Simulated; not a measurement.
The numbers below are computed, except where a source is named.
Species: the gold ion Au+. Configuration: [Xe] 4f14 5d10.

Level of theory: scalar-relativistic Kohn-Sham, LB94 model potential, spin-polarised, spherical densities, finite nucleus; Fermi nuclear charge, rms radius 5.4371 fm (a radial shooting solver on a logarithmic mesh with Libxc functionals).

Energy parts (hartree):
part                   energy
kinetic            21310.9121
electron-nucleus  -47336.3762
Hartree             7380.2912
(The LB94 potential has no energy functional, so no total or exchange-correlation energy is given.)

Orbitals (lengths in bohr, moments of r in powers of bohr; r(max) is where P^2 peaks):
orbital,occ.,eigenvalue (hartree),r(max)
1s,2,-2977.490,0.01041
2s,2,-526.4675,0.06012
2p,6,-455.5721,0.04976
3s,2,-124.9475,0.1696
3p,6,-104.3665,0.1689
3d,10,-82.29977,0.1375
4s,2,-27.52691,0.3828
4p,6,-20.80799,0.4032
4d,10,-12.70733,0.4110
4f,14,-3.70294,0.3754
5s,2,-4.58409,0.8420
5p,6,-2.77359,0.9480
5d,10,-0.81038,1.216
5f,0,-0.12174,7.068
6s,0,-0.72287,2.187
6p,0,-0.44896,2.829
6d,0,-0.20677,4.851

The highest occupied level is 5d at -22.052 eV. The density falls to 0.001 e/bohr^3 at r = 3.71 bohr. The electron density at the nucleus is 2.303e+06 e/bohr^3 (large components only). Summed over all electrons, <r^2> = 47.32 bohr^2, which gives a Langevin (diamagnetic) susceptibility term of -37.5 x 10^-6 cm^3/mol.

The calculation behind this needed 10 s of wall time on one thread (processor not recorded).
